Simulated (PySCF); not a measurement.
**How exact exchange moves a shielding**

Molecule: SMILES B[N]([GeH3])[GeH3], BGe2H8N.

Numbering as in the mapped SMILES `[BH2:1][N:2]([GeH3:3])[GeH3:4]`. Hydrogens are named by the atom that carries them.

GIAO shieldings (ppm, equivalent atoms averaged) in PySCF 2.14.0 with density-fitted response routines on the PBE0-D3(BJ)/def2-SVP geometry, basis pcSseg-1, gas phase, non-relativistic:

| functional | exact exchange (%) | σ(B1) | σ(N2) | σ(Ge3/Ge4) |
| --- | --- | --- | --- | --- |
| BLYP | 0 | 45.7 | 128.7 | 1370.5 |
| BP86 | 0 | 48.5 | 135.4 | 1378.5 |
| PBE | 0 | 47.5 | 135.2 | 1385.6 |
| B3LYP | 20 | 49.3 | 142.0 | 1418.4 |
| mPW1PW91 | 25 | 52.5 | 151.0 | 1439.1 |
| BHandHLYP | 50 | 54.9 | 160.3 | 1491.7 |
| HF | 100 | 66.6 | 189.3 | 1610.9 |

Question: Fit each shielding as a line in the percentage of exact exchange.

Answer: σ(B1) = 46.9 + 0.19 x (rms 1.2 ppm); σ(N2) = 133.2 + 0.56 x (rms 2.7 ppm); σ(Ge3/Ge4) = 1377.3 + 2.32 x (rms 4.8 ppm). The functionals also differ in their semilocal parts, which the line can't hold; Hartree–Fock has no correlation at all.

Question: What does the line predict for PBE0 (25 %), and what does the run give?

Answer: σ(B1): 51.6 predicted, 52.2 computed; σ(N2): 147.2 predicted, 151.4 computed; σ(Ge3/Ge4): 1435.3 predicted, 1445.5 computed ppm.

Time and hardware: 8 timed runs behind this (inputs of 12 atoms) needed 8.9 to 23 s of wall time each (median 19 s), on one thread of Arm Neoverse N1 or Arm Neoverse V2. For example: HF/pcSseg-1 NMR shielding, 8.9 s; mPW1PW91/pcSseg-1 NMR shielding, 23 s. The times give a sense of scale, and aren't a controlled comparison. The hosts were shared with other jobs.
